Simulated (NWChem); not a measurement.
```tsv
	SMILES	formula	geometry optimised at
A	B(O)(c1n(ccc1)C)O	C5H8BNO2	PBE0/def2-SVP
B	[F][Zr]([CH3])([F])[F]	CH3F3Zr	PBE0/def2-SVP
C	F[B](F)[GeH3]	BGeH3F2	PBE0/def2-SVP
D	[Li][CH3]	CH3Li	PBE0-D3(BJ)/def2-TZVP
```

Rank by dipole moment, lowest first, as NWChem gives it at MPW1K/def2-SVP; def2 core potentials past Kr. Flexible species stand in one conformer each, which need not be the lowest.

C (0.77 D), B (1.16 D), A (3.50 D), D (5.65 D)
